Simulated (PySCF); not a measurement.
BrCl₂FGe.

```xyz
5

F     -0.6560    -1.9366     0.0000
Ge    -0.4065    -0.2271     0.0000
Cl    -1.3394     0.5535     1.7566
Cl    -1.3394     0.5535    -1.7566
Br     1.8415     0.1679     0.0000
```
Charge 0, spin multiplicity 1.

Geometry: B3LYP-D3(BJ)/def2-SVP.

The numbers are results of PBE0/pcSseg-1 in PySCF, not measurements. Non-relativistic, no solvent.

Computed absolute GIAO shielding of each atom: isotropic value and principal components (ppm):
```json
[
 {"atom": "F1", "σ(iso)": "238.5", "σ11": "186.3", "σ22": "186.6", "σ33": "342.6", "span": "156.3"},
 {"atom": "Ge2", "σ(iso)": "1213.9", "σ11": "1159.2", "σ22": "1218.7", "σ33": "1263.8", "span": "104.6"},
 {"atom": "Cl3", "σ(iso)": "717.2", "σ11": "558.9", "σ22": "588.5", "σ33": "1004.1", "span": "445.2"},
 {"atom": "Cl4", "σ(iso)": "717.2", "σ11": "558.9", "σ22": "588.5", "σ33": "1004.1", "span": "445.2"},
 {"atom": "Br5", "σ(iso)": "2161.2", "σ11": "1772.1", "σ22": "1843.0", "σ33": "2868.5", "span": "1096.4"}
]
```
